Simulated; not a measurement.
Program: an electronic-structure code.

input.yaml

```yaml
crystal:
  periodic: [false, false, false]
  atoms:
    - { symbol: Sn, position_ang: [-1.008924, 0.40323, 0.81235] }
    - { symbol: O, position_ang: [-0.011219, 2.118648, 0.778155] }
    - { symbol: O, position_ang: [0.243761, -1.02955, 0.24935] }
    - { symbol: C, position_ang: [0.79837, -1.032833, -1.033526] }
    - { symbol: H, position_ang: [1.445624, -0.15452, -1.226717] }
    - { symbol: H, position_ang: [-1.449387, -0.052912, 2.396608] }
    - { symbol: H, position_ang: [-2.223595, 0.627976, -0.366541] }
    - { symbol: H, position_ang: [0.744569, 2.117141, 1.37676] }
    - { symbol: H, position_ang: [0.034805, -1.062701, -1.838053] }
    - { symbol: H, position_ang: [1.425895, -1.934381, -1.148285] }
basis:
  gaussian: { orbitals: def2-SVP }
hamiltonian:
  xc: pbe0
  dispersion: d4
neb:
  order_check: false
  images: 5
  f_tol: 0.05
  max_iterations: 6
  final_atoms:
    - { symbol: Sn, position_ang: [-1.73304174, 0.75160754, 0.55407967] }
    - { symbol: O, position_ang: [0.25439169, 2.06487916, 0.60467934] }
    - { symbol: O, position_ang: [-0.01128584, -0.41711198, 0.78333634] }
    - { symbol: C, position_ang: [0.3856409, -1.42330367, -0.09294467] }
    - { symbol: H, position_ang: [0.52287278, 2.35049177, -0.27801106] }
    - { symbol: H, position_ang: [1.44058878, -1.69533879, 0.09763154] }
    - { symbol: H, position_ang: [-1.57835995, 0.71370175, -1.24856933] }
    - { symbol: H, position_ang: [0.62317802, 1.13547644, 0.7075195] }
    - { symbol: H, position_ang: [0.30210695, -1.12924446, -1.16099916] }
    - { symbol: H, position_ang: [-0.20619258, -2.35105976, 0.03337881] }
  initial_path: idpp
  relax_end_points: true
```

Launched with:

```bash
$ dft run input.yaml --threads 2 --pin off --max-ram 3072MiB --backend cpu --events-out ev --progress --plain --runs-dir out
```

Q: What happens when this is run?

A: The input was rejected before any iteration.

```
Error: invalid value for `basis.gaussian`: such a run doesn't read neb.relax_end_points; remove what it names
```

The PBE0-D4/def2-SVP path search behind this (10 atoms in its input) lasted 0.01 s of wall time on 2 threads of Arm Neoverse V2. The host was shared, and the program was a development build.
